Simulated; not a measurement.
All-electron atom: Sr in [Kr] 5s2. All-electron calculation, Dirac Kohn-Sham, OLYP, spin-unpolarised, spherical densities, point nucleus. Program: a radial shooting solver on a logarithmic mesh with Libxc functionals.

Spin-orbit splittings of the eigenvalues, e(l+1/2) - e(l-1/2), with zeta = 2 splitting/(2l+1) and mean radii in bohr:

[
 {"shell": "2p", "occ.": "6", "splitting (eV)": "68.39", "zeta (eV)": "45.59", "<r> j=l-1/2": "0.1475", "<r> j=l+1/2": "0.1516"},
 {"shell": "3p", "occ.": "6", "splitting (eV)": "10.51", "zeta (eV)": "7.005", "<r> j=l-1/2": "0.4908", "<r> j=l+1/2": "0.5012"},
 {"shell": "3d", "occ.": "10", "splitting (eV)": "1.841", "zeta (eV)": "0.7365", "<r> j=l-1/2": "0.4948", "<r> j=l+1/2": "0.4985"},
 {"shell": "4p", "occ.": "6", "splitting (eV)": "1.164", "zeta (eV)": "0.7761", "<r> j=l-1/2": "1.537", "<r> j=l+1/2": "1.569"}
]

Time and hardware: the run behind this needed 0.11 s on one thread of Arm Neoverse V2. The host was shared with other jobs, which can slow a run.
